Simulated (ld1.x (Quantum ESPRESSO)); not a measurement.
LDA (PZ) PAW dataset for promethium, scalar-relativistic all-electron reference.

ld1.x (Quantum ESPRESSO) 7.5 input, shortened:

```
&input
   title='Pm', zed=61., rel=1, dft='PZ', iswitch=3,
   config='[Xe] 4f4 5d1 6s1 6p1'
 /
 &inputp
   pseudotype=3, lpaw=.true., tm=.true., lloc=-1, rcloc=2.15,
   nlcc=.true., new_core_ps=.true., rcore=1.00,
   which_augfun='PSQ', rmatch_augfun_nc=.true.
 /
6
5S  1  0   2.00   0.00  1.80  2.20  0.0
6S  2  0   1.00   0.00  1.80  2.20  0.0
5P  2  1   6.00   0.00  2.25  2.75  0.0
6P  3  1   1.00   0.00  2.25  2.75  0.0
5D  3  2   1.00   0.00  2.80  3.65  0.0
5D  3  2   0.00   0.05  2.80  3.65  0.0
 &test
   configts(1)='5s2 5p6 5d1 6s1 6p1'
 /
```

(1) Does the generator finish with these settings?

Answers

(1) No. ld1.x (Quantum ESPRESSO) 7.5 stopped with "new_paw_hamiltonian: negative rho": the spherical valence density built from the smooth waves and the augmentation charge turned negative at some radius.

Time and hardware: the calculation behind this lasted 0.2 s of wall time on one thread (processor not recorded).
